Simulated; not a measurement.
The gradient vanishes at this geometry of Ga2H6, reached from a start meant as Ga2(mu-H)2H4 (point group D2h).

```xyz
8

Ga    -1.2207    -0.4244    -0.0852
Ga     1.2206     0.4244     0.0852
H      2.1708    -0.4827     0.9164
H     -2.1718     0.4818    -0.9162
H     -0.2787     0.6053     0.9782
H     -1.5014    -1.7594     0.6600
H      0.2784    -0.6044    -0.9788
H      1.5027     1.7593    -0.6597
```
Charge 0, spin multiplicity 1.

A frequency calculation with PBE0/def2-TZVP, restricted as run follows. What does it show?

Minimum. Modes (cm⁻¹): 212, 232, 415, 456, 474, 647, 672, 730, 751, 758, 1284, 1336 (the lowest ones).
